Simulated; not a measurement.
Ideal-gas functions of BFGeH₄, SMILES `[BH2][GeH2][F]` at 298.15 K and 1 bar, from a frequency run at PBE0-D4/def2-TZVP.

Molar mass 106.45 g/mol, point group Cs (symmetry number 1), electronic degeneracy 1, moments of inertia 34.659, 82.923, 111.212 u Å². Harmonic wavenumbers (cm⁻¹, unscaled): 167, 173, 345, 561, 610, 668, 684, 795, 850, 914, 1158, 2136, 2139, 2604, 2704.

Use S(trans) = R[1.5 ln M + 2.5 ln T − 1.1517]; rotational temperatures θ = 24.2544 K / I; S(rot) = R[ln(√π/σ · √(T³/θAθBθC)) + 1.5]; for each mode x = 1.438777 ν̃/T, S = R[x/(eˣ − 1) − ln(1 − e⁻ˣ)] and H = RT x/(eˣ − 1); 1 cm⁻¹ = 0.0119627 kJ/mol; R = 8.31446 J/(mol·K).

Question: By hand: the entropy, in J/(mol·K).

Answer: Translation 167.1. Rotation: θ = 0.6998, 0.2925, 0.2181 K, giving 101.2. Vibration, mode by mode: 10.33, 10.05, 4.97, 2.18, 1.81, 1.45, 1.36, 0.88, 0.71, 0.55, 0.21, 0.00, 0.00, 0.00, 0.00, in all 34.5. Electronic 0.0. Sum 302.8 J/(mol·K).

Question: By hand: H − E and G − E in kJ/mol, counted from the electronic energy.

Answer: Zero-point energy ½ × 16508 × 0.0119627 = 98.7; thermal vibration 6.3; translation, rotation and pV give 4 RT = 9.9. H − E = 114.9 kJ/mol, and G − E = 114.9 − 298.15 × 302.8/1000 = 24.6 kJ/mol.

Vibration gives 11 % of the entropy.

Wall times of runs on this molecule (7 atoms): PBE0-D4/def2-TZVP relaxation, 15 s; PBE0-D4/def2-TZVP vibrational analysis, 64 s. They ran on 2 threads of Arm Neoverse V1. The hosts were shared, and the program was a development build.
